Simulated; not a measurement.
The numbers below are computed, except where a source is named.
All-electron atom: Ni5+ in [Ar] 3d(3/2: 4, 5/2: 0) 4p(1/2: 1, 3/2: 0) (not the ground configuration). Level of theory: Dirac Kohn-Sham, BLYP, spin-unpolarised, spherical densities, finite nucleus; Fermi nuclear charge, rms radius 3.7757 fm (a radial shooting solver on a logarithmic mesh with Libxc functionals).

Unscreened Slater integrals over Kohn-Sham orbitals (hartree). Large and small components are both included. Empty in this configuration: 3d5/2.

\begin{tabular}{lr}
integral & value \\ \hline
F0(4p1/2,4p1/2) & 0.46365 \\
F0(4p1/2,3d3/2) & 0.58886 \\
G1(4p1/2,3d3/2) & 0.055162 \\
F0(4p1/2,3p3/2) & 0.59167 \\
G2(4p1/2,3p3/2) & 0.047317 \\
F0(4p1/2,3p1/2) & 0.59254 \\
G0(4p1/2,3p1/2) & 0.039843 \\
F0(4p1/2,3d5/2) & 0.58858 \\
G3(4p1/2,3d5/2) & 0.052556 \\
F0(3d3/2,3d3/2) & 1.1960 \\
F2(3d3/2,3d3/2) & 0.57848 \\
F0(3d3/2,3p3/2) & 1.2057 \\
F2(3d3/2,3p3/2) & 0.58441 \\
G1(3d3/2,3p3/2) & 0.70763 \\
G3(3d3/2,3p3/2) & 0.44007 \\
F0(3d3/2,3p1/2) & 1.2124 \\
G1(3d3/2,3p1/2) & 0.71458 \\
F0(3d3/2,3d5/2) & 1.1939 \\
F2(3d3/2,3d5/2) & 0.57766 \\
G2(3d3/2,3d5/2) & 0.57698 \\
G4(3d3/2,3d5/2) & 0.36432 \\
F0(3p3/2,3p3/2) & 1.2267 \\
F2(3p3/2,3p3/2) & 0.61784 \\
F0(3p3/2,3p1/2) & 1.2334 \\
G2(3p3/2,3p1/2) & 0.62047 \\
F0(3p3/2,3d5/2) & 1.2037 \\
F2(3p3/2,3d5/2) & 0.58384 \\
G1(3p3/2,3d5/2) & 0.70760 \\
G3(3p3/2,3d5/2) & 0.44002 \\
F0(3p1/2,3p1/2) & 1.2402 \\
F0(3p1/2,3d5/2) & 1.2104 \\
G3(3p1/2,3d5/2) & 0.44319 \\
F0(3d5/2,3d5/2) & 1.1919 \\
F2(3d5/2,3d5/2) & 0.57685 \\
F4(3d5/2,3d5/2) & 0.36424 \\
\end{tabular}

Time and hardware: the run behind this took 0.1 s of wall time on one thread (processor not recorded).
